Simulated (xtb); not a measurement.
C₂H₈FNSi₂, SMILES N[Si@H]1[SiH2]C[C@@H]1F. All values are semi-empirical tight-binding results from xtb (GFN2-xTB unless named), good for trends rather than for accurate numbers. Geometry optimised at GFN2-xTB. The structure was generated by enumeration; whether it is a known compound was not checked. The values are those of a single conformer.

Optimised geometry:

```xyz
14

N      2.3591     0.5179    -0.5543
Si     0.9764     0.0231     0.3507
Si    -0.8415     1.4690     0.4569
C     -1.6773    -0.1430    -0.1826
C     -0.4412    -0.9802    -0.5603
F     -0.5879    -2.3079    -0.1679
H      3.1150    -0.1315    -0.7056
H      2.2444     1.1034    -1.3657
H      1.5393    -0.7689     1.4438
H     -0.9705     2.5639    -0.5173
H     -1.4268     1.9566     1.7099
H     -2.1999    -0.6523     0.6275
H     -2.3886    -0.0494    -1.0012
H     -0.3135    -1.0262    -1.6490
```

| Property | Result |
|---|---|
| orbital gap | 3.86 eV |
| dipole moment | 3.09 D |
| zero-point energy | 60.0 kcal/mol |
| G − E(el) at 298.15 K (modified RRHO) | 39.1 kcal/mol |
| static polarisability (D4 model) | 86.5 bohr³ |
| solvation energy, GFN2-xTB/ALPB(water) | -5.8 kcal/mol |
| solvation energy, GFN2-xTB/ALPB(ch2cl2) | -6.1 kcal/mol |

Computed atomic charges and the Wiberg bond orders between heavy atoms:
charges (e) N1 -0.42, Si2 0.41, Si3 0.37, C4 -0.18, C5 0.02, F6 -0.29, H7 0.16, H8 0.15, H9 -0.07, H10 -0.09, H11 -0.10, H12 0.03, H13 0.01, H14 0.00. Bond orders N1–Si2 1.14, Si2–Si3 0.82, Si3–C4 0.90, Si2–C5 0.82, C4–C5 1.02, C5–F6 0.92.
